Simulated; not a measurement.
Kinetic energies: the exact non-interacting value of the Kohn-Sham orbitals and orbital-free approximations, as 100 (|E| - |E exact|)/|E exact|, negative where the magnitude is too small. Species: Fr76+ [Ne] 3s1; Ca+ [Ar] 4s1; No101+ 1s1; Bi4+ [Xe] 4f14 5d10 6s1. All-electron calculation, non-relativistic Kohn-Sham, exchange-only LDA, spin-polarised, spherical densities, point nucleus. Program: a radial shooting solver on a logarithmic mesh with Libxc functionals. Every spin shell is full or empty, so the densities are truly spherical. Functionals are evaluated on that one density, not self-consistently.

[
 {"functional": "exact (hartree)", "Fr76+": "14726.6", "Ca+": "673.972", "No101+": "5197.47", "Bi4+": "20078.7"},
 {"functional": "Thomas-Fermi", "Fr76+": "-6.15", "Ca+": "-6.96", "No101+": "-8.22", "Bi4+": "-4.56"},
 {"functional": "von Weizsacker", "Fr76+": "-46.23", "Ca+": "-43.40", "No101+": "0.00", "Bi4+": "-65.05"},
 {"functional": "TF + vW/9", "Fr76+": "-0.18", "Ca+": "-0.67", "No101+": "+2.90", "Bi4+": "-0.67"},
 {"functional": "TF + vW/5", "Fr76+": "+4.60", "Ca+": "+4.36", "No101+": "+11.78", "Bi4+": "+2.43"},
 {"functional": "LC94", "Fr76+": "+0.50", "Ca+": "+0.07", "No101+": "+2.38", "Bi4+": "+0.03"},
 {"functional": "revAPBEK", "Fr76+": "+0.86", "Ca+": "+0.49", "No101+": "+3.11", "Bi4+": "+0.18"},
 {"functional": "Perdew 92", "Fr76+": "-0.16", "Ca+": "-0.65", "No101+": "+2.92", "Bi4+": "-0.66"},
 {"functional": "Pearson", "Fr76+": "-0.99", "Ca+": "-1.42", "No101+": "-2.21", "Bi4+": "-0.82"},
 {"functional": "LKT", "Fr76+": "+27.03", "Ca+": "+27.87", "No101+": "+62.81", "Bi4+": "+15.69"},
 {"functional": "DePristo-Kress", "Fr76+": "+0.45", "Ca+": "0.00", "No101+": "+3.11", "Bi4+": "-0.20"}
]

Run times: 4 timed runs behind this needed 0.07 to 0.4 s of wall time each, on one thread (processor not recorded).
